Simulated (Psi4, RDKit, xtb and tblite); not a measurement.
Torsional profile of SMILES CC(C)(C)c1cccc(C=O)c1 (C11H14O). Scanned: dihedral C8–C9–C10–O11; all other coordinates were relaxed at GFN2-xTB. Points at φ and −φ are mirror images. Heavy atoms are numbered in the order of the SMILES CC(C)(C)c1cccc(C=O)c1, hydrogens after them in the order of the atoms that carry them; the mirror image has the same energies with the sign of each dihedral reversed. Each profile is relative to its own lowest point.

```
φ / °    A     B    C
-----  ---  ----  ---
-150   1.6   2.1  1.1
-120   5.7   7.1  4.1
-90    8.5  10.4  6.0
-60    5.9   7.5  4.3
-30    1.7   2.5  1.5
0      0.1   0.3  0.3
30     1.7   2.5  1.5
60     5.9   7.5  4.3
90     8.5  10.4  6.0
120    5.7   7.1  4.1
150    1.6   2.1  1.1
180    0.0   0.0  0.0
```

Energies in kcal/mol.

**Question.** Which curve belongs to which method? The methods are Psi4 with B3LYP-D3(BJ)/def2-SVP // GFN2-xTB; xtb and tblite with GFN2-xTB; MMFF94 // GFN2-xTB (RDKit 2026.03.6).

**Answer.** A is MMFF94; B is B3LYP-D3(BJ)/def2-SVP; C is GFN2-xTB.
